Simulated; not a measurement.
Reactions of `CC1B[Te]1`.

Computed with an electronic-structure code on PBE0-D4/def2-TZVP structures; ΔE is electronic, products minus reactants. CCSD(T)/CBS is the MP2 limit (def2-TZVPP, def2-QZVPP) plus CCSD(T) − MP2 in def2-TZVPP, frozen cores. This one scheme is used for every species, atoms too. DFT in def2-TZVPP. Open shells (•) are unrestricted, without spin–orbit coupling. Spin–orbit coupling would lower the free atoms: a little for B, C; strongly for Te. Elements past krypton have def2 core potentials. For Ga, Te outer-core shells are correlated without core-valence functions, so the limit isn't a true one: a few kJ/mol of doubt a bond, and 10 to 20 or more in all where bonds break to atoms. Scalar relativity is left out up to krypton. One conformer a species, not always the lowest.

```
                                                              reaction  PBE0-D4 (kJ/mol)
                          `CC1B[Te]1` → `B1C[Te]1` + `[CH2]` (triplet)               438
                                   `CC1B[Te]1` + H₂ → `B1C[Te]1` + CH₄               -64
                           `CC1B[Te]1` + `BNCO` → `CBNCO` + `B1C[Te]1`               -41
                                  `CC1B[Te]1` → B• + 2 C• + 5 H• + Te•              3322
`CC1B[Te]1` + `F[CH2][GaH][SH]` → `[CH3][Ga]([SH])[CH2]F` + `B1C[Te]1`               -28
```

**Question.** Give the CCSD(T)/CBS values in the same order. (Best estimate.)

**Answer.** The program gave: 441, -62, -39, 3292, -32 kJ/mol.

Largest T1 diagnostic: 0.018, for `B1C[Te]1`.

Wall times of runs on species here (2 to 13 atoms): PBE0-D4/def2-TZVPP single point (9 runs), 0.05 to 8 s each; PBE0-D4/def2-TZVP relaxation (9 runs), 0.15 to 47 s each; MP2/def2-QZVPP single point (6 runs), 5.5 to 44 s each; CCSD(T)/def2-TZVPP single point (9 runs), 0.1 s to 4.8 min each. They ran on 2 to 4 threads of various AMD EPYC, Arm Neoverse and Intel Xeon processors (where recorded). Some hosts were shared, so the times are rough. The program was a development build.
